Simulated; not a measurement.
All-electron atom: Nb36+ in [He] 2s2 2p0.5 3d0.5 (fractional occupations, a model configuration). All-electron calculation, Dirac Kohn-Sham, LDA (Slater exchange, Perdew-Wang correlation), spin-unpolarised, spherical densities, finite nucleus; open shells fill j = l - 1/2 first; Fermi nuclear charge, rms radius 4.324 fm. Program: a radial shooting solver on a logarithmic mesh with Libxc functionals.

Normalised radial functions P(r) = r R(r) (large component), r in bohr:

| r | 2s1/2 | 2p1/2 | 3s1/2 |
|---|---|---|---|
| 0.002911 | 0.5192 | 0.0297 | 0.2755 |
| 0.003613 | 0.6188 | 0.0414 | 0.3283 |
| 0.004485 | 0.7319 | 0.0583 | 0.3881 |
| 0.005566 | 0.8571 | 0.0824 | 0.4541 |
| 0.006908 | 0.9913 | 0.1168 | 0.5247 |
| 0.008573 | 1.1282 | 0.1657 | 0.5962 |
| 0.01064 | 1.2573 | 0.2346 | 0.6629 |
| 0.0131 | 1.3594 | 0.3265 | 0.7141 |
| 0.01626 | 1.4206 | 0.4568 | 0.7417 |
| 0.02018 | 1.4075 | 0.6317 | 0.7270 |
| 0.02504 | 1.2855 | 0.8602 | 0.6508 |
| 0.03108 | 1.0197 | 1.1474 | 0.4937 |
| 0.03858 | 0.5835 | 1.4904 | 0.2422 |
| 0.04788 | -0.0269 | 1.8719 | -0.1015 |
| 0.05942 | -0.7745 | 2.2535 | -0.5067 |
| 0.07375 | -1.5680 | 2.5732 | -0.9011 |
| 0.09153 | -2.2616 | 2.7510 | -1.1680 |
| 0.1136 | -2.6851 | 2.7099 | -1.1655 |
| 0.141 | -2.7079 | 2.4112 | -0.7820 |
| 0.175 | -2.3159 | 1.8910 | -0.0214 |
| 0.2172 | -1.6495 | 1.2682 | 0.9255 |
| 0.2695 | -0.9490 | 0.7005 | 1.7062 |
| 0.3345 | -0.4229 | 0.3042 | 1.9808 |
| 0.4151 | -0.1381 | 0.0980 | 1.6668 |
| 0.5152 | -0.0308 | 0.0218 | 1.0255 |
| 0.6395 | -0.0043 | 0.0031 | 0.4462 |
| 0.7936 | -0.0003 | 0.0002 | 0.1294 |
| 0.985 | 0.0000 | 0.0000 | 0.0230 |

2s1/2: eigenvalue -5063.3 eV, 1 radial node at r = 0.0475 bohr, <r> = 0.148 bohr, 90 % of the charge inside 0.227 bohr. 2p1/2: eigenvalue -4958.8 eV, 0 radial nodes, <r> = 0.124 bohr, 90 % of the charge inside 0.201 bohr. 3s1/2 (empty): eigenvalue -2154.7 eV, 2 radial nodes at r = 0.0451, 0.176 bohr, <r> = 0.344 bohr, 90 % of the charge inside 0.497 bohr.

Time and hardware: the calculation behind this needed 0.07 s of wall time on one thread of Arm Neoverse N1. The host was shared, so the time is rough.
